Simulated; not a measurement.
Two isomers of C3H7ClSi: A = `C[C@H]1[SiH2][C@@H]1Cl`, B = `C[C@H]1C[Si@H]1Cl`.

Isolated molecules relaxed with PBE0-D4/def2-TZVP; ΔE leaves out vibrations. CCSD(T)/CBS adds triple-zeta CCSD(T) − MP2 to the extrapolated MP2 energy (def2 sets, frozen cores). Functionals use def2-TZVPP. B3LYP here is the variant with VWN-RPA as its local correlation; programs differ in this.

A:

```xyz
12

C    -1.042    0.575   -1.061
C     0.067    0.528   -0.041
Si    0.084   -0.481    1.524
C     1.026   -0.665   -0.065
Cl    2.750   -0.340   -0.225
H    -1.780    1.336   -0.803
H    -1.568   -0.381   -1.125
H    -0.649    0.805   -2.057
H     0.599    1.470    0.082
H     0.785    0.060    2.705
H    -1.001   -1.445    1.805
H     0.730   -1.463   -0.740
```

B:

```xyz
12

C     1.411    0.636   -0.054
C     0.064    0.310    0.538
C    -1.183    0.401   -0.402
Si   -0.827   -1.271    0.252
Cl   -0.009   -2.664   -1.004
H     2.219    0.351    0.623
H     1.502    1.708   -0.258
H     1.571    0.106   -0.996
H    -0.107    0.765    1.512
H    -2.030    0.979   -0.045
H    -0.948    0.601   -1.444
H    -1.663   -1.922    1.277
```

Problem. Which isomer does CCSD(T)/CBS put lower? Give the gap. (An estimate is asked.)

Solution. The calculation gave: B, by 38.2 kcal/mol.

Problem. Give E(B) − E(A) in kcal/mol with B3LYP-D4, B2PLYP, PBE-D4, MP2/def2-TZVPP, r2SCAN-D4, HF/def2-TZVPP, ωB97M-V. (Best estimate.)

Solution. The calculation gave: B3LYP-D4 -37.4, B2PLYP -38.0, PBE-D4 -36.4, MP2/def2-TZVPP -39.0, r2SCAN-D4 -38.7, HF/def2-TZVPP -39.8, ωB97M-V -38.5. None reverses the order clearly.

Largest T1 diagnostic: 0.011.

From PBE to PBE0 (25 % exact exchange), in def2-TZVPP and without D4, E(B) − E(A) moves by −1.5 kcal/mol. In def2-TZVPP, CCSD(T) changes the Hartree–Fock value by +2.0 kcal/mol (the triples alone add +0.5 kcal/mol) and MP2 changes it by +0.9 kcal/mol.

Wall-clock times of runs on species here (12 atoms): PBE-D4/def2-TZVPP single point (2 runs), 2.3 to 3.3 s each; r2SCAN-D4/def2-TZVPP single point (2 runs), 3.8 to 7 s each; B3LYP-D4/def2-TZVPP single point (2 runs), 4.4 to 7 s each; B97M-V/def2-TZVPP single point, 13 s; PBE0-D4/def2-TZVP relaxation (2 runs), 27 to 41 s each; PBE0-D4/def2-TZVP vibrational analysis, 11 min. They ran on 4 threads of Intel Xeon Platinum 8488C (where recorded). Some hosts were shared with other jobs. The program was a development build.
